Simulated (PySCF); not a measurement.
Geometry (Å), X unknown:
| atom | x | y | z |
| --- | --- | --- | --- |
| X1 | 0.00 | 0.02 | -0.30 |
| N2 | -0.03 | -0.02 | 1.37 |
| O3 | 1.63 | -0.81 | -0.74 |
| C4 | 2.69 | -1.37 | -0.01 |
| H5 | 2.49 | -1.33 | 1.07 |
| H6 | 3.62 | -0.82 | -0.23 |
| H7 | 2.83 | -2.42 | -0.32 |
| O8 | -0.09 | 1.85 | -0.73 |
| C9 | -0.17 | 3.04 | 0.01 |
| H10 | -0.16 | 2.84 | 1.09 |
| H11 | -1.10 | 3.57 | -0.25 |
| H12 | 0.68 | 3.69 | -0.25 |
| O13 | -1.52 | -0.98 | -0.80 |
| C14 | -2.52 | -1.67 | -0.10 |
| H15 | -2.43 | -1.52 | 0.99 |
| H16 | -2.45 | -2.75 | -0.32 |
| H17 | -3.51 | -1.32 | -0.43 |

Total charge 0, multiplicity 1, PBE0-D3(BJ)/def2-SVP geometry.

GIAO shieldings of the other atoms, PBE0, x2c-TZVPall-2c with free s on X and pcSseg-1 elsewhere, two-component X2C with screened spin–orbit coupling, gas phase (PySCF).

| atoms | spin-free (ppm) | with spin–orbit (ppm) |
| --- | --- | --- |
| O3/O8/O13 | 93.6 | 88.9 |
| N2 | -555.3 | -579.4 |
| C4/C9/C14 | 108.6 | 108.5 |
| H5/H6/H7/H10/H11/H12/H15/H16/H17 | 26.44 | 26.05 |

The difference holds spin–orbit coupling.

What is X, and roughly what is its own shielding with spin–orbit coupling?

Results:

X is tungsten (W); σ = 4483 ppm at X1. The compound is `C[O][W](#[N])([O]C)[O]C`, C₃H₉NO₃W.

Cost: of two timed runs behind this (inputs of 17 atoms), the shorter took 2.9 min of wall time and the longer 13 min, on one thread of Arm Neoverse V1. The hosts were shared, so the times are rough.
